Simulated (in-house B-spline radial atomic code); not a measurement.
Results of a calculation; reference values are marked as such.
From levels and matrix elements to observables: Ra⁺

One electron outside the [Xe] 4f14 5d10 6s2 6p6 core, from an all-electron radial atomic-structure program (B-spline basis): Brueckner orbitals with a screened correlation potential on Dirac-Hartree-Fock, Breit and QED terms for the lowest states, dipole elements in length form with static core polarisation. The core's own polarisability, by RPA, is 13.79 bohr³.

```
state  removal energy (cm⁻¹)  size of the reduced dipole element to 7s1/2 (a.u.)
7s1/2                  82161                                                   -
8s1/2                  38471                                                   -
7p1/2                  60668                                               3.228
7p3/2                  55748                                               4.479
8p1/2                  31267                                             0.07861
8p3/2                  29480                                              0.3558
```

Use R = 109737.3 cm⁻¹, 1 hartree = 219474.6 cm⁻¹, c = 137.036 and 1 a.u. of rate = 4.1341e16 s⁻¹.

Problem. Find the quantum defects of the two s states and predict 9s1/2.

Solution. With n* = 2 √(R/E): 7s1/2 has n* = 2.3114, δ = 4.6886; 8s1/2 has n* = 3.3779, δ = 4.6221. Ritz's form δ = δ0 + b/n*² gives b = 0.668, δ0 = 4.5636, so with n* ≈ 9 − 4.6221, δ = 4.5985 and E = R × 2²/(9 − 4.5985)² = 22657 cm⁻¹. The program finds 22673 cm⁻¹.

Problem. What are the wavelength, oscillator strength and rate of 7s1/2–7p3/2?

Solution. ΔE = 26413 cm⁻¹ = 0.12035 hartree, λ = 378.6 nm in vacuum. f = (2/3) ΔE D²/(2j + 1 of the lower state) = (2/3) × 0.12035 × 4.479²/2 = 0.8048. A = (4/3) ΔE³ D²/(c³ (2j' + 1)) = 4.5294e-09 a.u. = 1.872e+08 s⁻¹, a partial lifetime of 5.341 ns.

Problem. Estimate the static polarisability of 7s1/2.

Solution. Each p state adds (2/3) D²/(2 ΔE): 7p1/2 35.47, 7p3/2 55.57, 8p1/2 0.008883, 8p3/2 0.1758. With the core the sum is 105 bohr³. The program's sum over the whole spectrum, Pauli blocking of the core included, is 103.6.

Timing: the run behind this needed 8.4 min (wall time) on one thread (processor not recorded).
